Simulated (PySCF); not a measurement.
# C₃H₅N, SMILES `C=C[C]N` (charge 0, multiplicity 3)

Computed with PBE-D3(BJ)/def2-TZVP // PBE0-D4/def2-SVP (PySCF 2.14.0).

```yaml
highest_occupied_spin_orbital: -4.22 eV
dipole_moment: 1.83 D
total_energy: -171.7920 Ha
cost: around 5 core-minutes (rough)
```

Bonds (Å): C1–C2 1.382, C1–H5 1.091, C1–H6 1.093, C2–C3 1.382, C2–H7 1.102, C3–N4 1.371, N4–H8 1.019, N4–H9 1.019. Bond angles (°): C2–C1–H5 121.0, C2–C1–H6 120.9, H5–C1–H6 118.1, C1–C2–C3 125.3, C1–C2–H7 118.4, C3–C2–H7 116.2, C2–C3–N4 129.8, C3–N4–H8 114.5, C3–N4–H9 114.5, H8–N4–H9 109.4.
Charge 0, spin multiplicity 3.
